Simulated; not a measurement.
```yaml
crystal:
  periodic: [false, false, false]
  atoms:
    - {symbol: C, position_ang: [0.023075, 0.699476, -1.033319]}
    - {symbol: Si, position_ang: [0.291297, -0.555463, 0.186861]}
    - {symbol: Cl, position_ang: [2.172356, -0.306702, 1.097081]}
    - {symbol: Se, position_ang: [-1.171829, -0.683239, 1.883501]}
    - {symbol: H, position_ang: [-0.978680, 0.093644, -1.502415]}
    - {symbol: H, position_ang: [0.040815, 1.533180, -0.644742]}
    - {symbol: H, position_ang: [0.891217, 0.677580, -1.982944]}
    - {symbol: H, position_ang: [0.340884, -2.149318, -0.087240]}
    - {symbol: H, position_ang: [-1.353194, 0.657916, 2.006454]}
basis:
  gaussian: {orbitals: def2-mTZVP}
hamiltonian: {xc: {name: PBE}, dispersion: d3bjatm}
relax: {f_tol: 0.001, max_steps: 2}
output: {forces: true}
```

```sh
$ dft run in.yaml --threads 4 --pin off --events-out ev --progress --plain --max-ram 10444MiB
```

Shortened log:

```
Functional definition: PBE
  name "PBE"
  cite "Perdew, Burke & Ernzerhof, Phys. Rev. Lett. 77, 3865 (1996) doi:10.1103/PhysRevLett.77.3865"
  parent pbe
  parameter kappa = 0.804
  parameter beta = 0.06672455060314922
  exchange = pbe_x(kappa = kappa, mu = beta*pi^2/3)
  correlation = pbe_c(beta = beta)
1217 factors; their error is unknown
mean field evaluation 1: about -86839.1325 eV, gradient 6.4e1 eV
mean field evaluation 2: about -86823.5723 eV, gradient 8.7e1 eV
mean field evaluation 4: about -86848.1881 eV, gradient 8.7e0 eV
mean field evaluation 8: about -86848.3935 eV, gradient 1.6e-1 eV
mean field evaluation 16: about -86848.3369 eV, gradient 4.6e-4 eV
mean field -86848.33689505 eV, -3191.6175129760 hartree, gradient 6.0e-5 eV, S^2 0.000000; 0 other end points of the search recorded, 0 dependent functions left out
the calculation of the forces begins
reference -86848.33693656 eV, -3191.6175145015 hartree; 38, 38 occupied and 76, 76 virtual orbitals, 1217 factors
relax step   1: F+E_penalty+E_count = -86848.58829199 eV  Δ(F+E_penalty+E_count) = +0.000e0 eV  max|allowed force component| = 1.037e1 eV/Å  Δτ_max = 0.0000 Å  (28 SCF iters, accepted)
these checks for a lower state are left out or cut short: starts, cluster_reference, orbital_swaps, neighbouring_geometries, increment
1217 factors; their error is unknown
mean field -86850.47463807 eV, -3191.6960735831 hartree, gradient 2.7e-5 eV, S^2 0.000000; 0 other end points of the search recorded, 0 dependent functions left out
the calculation of the forces begins
reference -86850.47468020 eV, -3191.6960751311 hartree; 38, 38 occupied and 76, 76 virtual orbitals, 1217 factors
relax step   2: F+E_penalty+E_count = -86850.71835255 eV  Δ(F+E_penalty+E_count) = -2.130e0 eV  max|allowed force component| = 2.806e0 eV/Å  Δτ_max = 0.1959 Å  (34 SCF iters, accepted)
Error: geometry relaxation did not converge after 2 steps: max|allowed force component| = 2.81e0 eV/Å (threshold 1.0e-3). Raise `relax.max_steps` over both its present limit and 2, loosen `relax.f_tol`, or start from a geometry closer to equilibrium. Where this run's directory can be resumed (`checkpoint.write`), a resume goes on for up to `relax.max_steps` more
```

Question: Something in this input is off. What?

Answer: The relaxation is allowed too few steps for its threshold. No converged result was reached.

The run that failed lasted 1.4 s of wall time on 4 threads of Intel Xeon Platinum 8581C. The host was shared, so the time is rough. The program was a development build.
